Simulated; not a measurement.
Values are calculated unless marked as measured or tabulated.
The mean radii <r> (bohr) of the occupied orbitals of an atom or ion are listed with their occupations. Code: a radial shooting solver on a logarithmic mesh with Libxc functionals. Model: scalar-relativistic Kohn-Sham, AM05, spin-unpolarised, spherical densities, point nucleus.

orbital  occ.      <r>
1s          2  0.01100
2s          2  0.04620
2p          6  0.04522
3s          2   0.1200
3p          6   0.1279
3d         10   0.1173
4s          2   0.2567
4p          6   0.2837
4d         10   0.2929
4f         14   0.2806
5s          2   0.5140
5p          6   0.5892
5d         10   0.6734
6p          6    1.339
5f         14   0.8696
6d          1    1.815
7s          2    2.372

Name the element and its charge.

Answer. Z = 105, dubnium, charge +4: Db4+ in [Xe] 4f14 5d10 5f14 6p6 6d1 7s2. The 1s radius gives Z: for a bare nucleus <r> = (2 gamma + 1)/(2Z) with gamma = sqrt(1 - (Z/c)^2), 0.01088 bohr for Z = 105, and screening makes it slightly larger (0.01100 here). The occupations add up to 101, and the charge is Z minus that.

The run behind this needed 0.16 s of wall time on one thread (processor not recorded).
